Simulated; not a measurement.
Values are calculated unless marked as measured or tabulated.
Neutral francium inside a hard spherical wall (all orbitals vanish at R), configuration held at [Rn] 7s1 and not refilled when levels cross. Level of theory: scalar-relativistic Kohn-Sham, PBEsol, spin-polarised, spherical densities, finite nucleus; open shells are filled with parallel spins first (spin-orbit coupling, left out, can overturn this in heavy ions); Fermi nuclear charge, rms radius 5.6951 fm (a radial shooting solver on a logarithmic mesh with Libxc functionals). Eigenvalues in eV for spin up, with the zero of energy where the potential of the charges vanishes at infinity; a dash marks a level that is unbound or too diffuse for the functional's potential to be trusted. A positive occupied level is held by the wall or, in an anion where self-interaction has pushed it up, behind a barrier. The pressure on the wall is -dE/dV.

R (bohr)  E (hartree)  kinetic (hartree)    e(5d)    e(6s)    e(6p)   e(7s)  e(7p, empty)  e(6d, empty)  pressure (GPa)
free      -24242.2389          27882.431  -57.575  -28.445  -12.236  -2.384        -0.697        -0.354               0
6         -24242.1085          27883.033  -55.423  -26.438  -10.402   1.820         7.575         3.169            7.49
5         -24241.8957          27884.003  -53.396  -24.746   -8.778   6.972        15.573         6.326            34.1
4         -24241.1211          27887.396  -48.141  -20.518   -4.145  21.398        35.359        14.474             213
3.5       -24240.0163          27891.913  -42.856  -16.043    1.325  37.895        56.272        23.505             614
3         -24237.4672          27901.704  -34.174   -7.623   12.232  69.256        94.184        40.654            2000
1.5       -24134.3424          28234.384   104.35   242.05   315.01  704.94        791.50        408.94          310000

Cost: 7 timed runs behind this needed 0.29 to 0.34 s of wall time each (median 0.3 s), on one thread (processor not recorded).
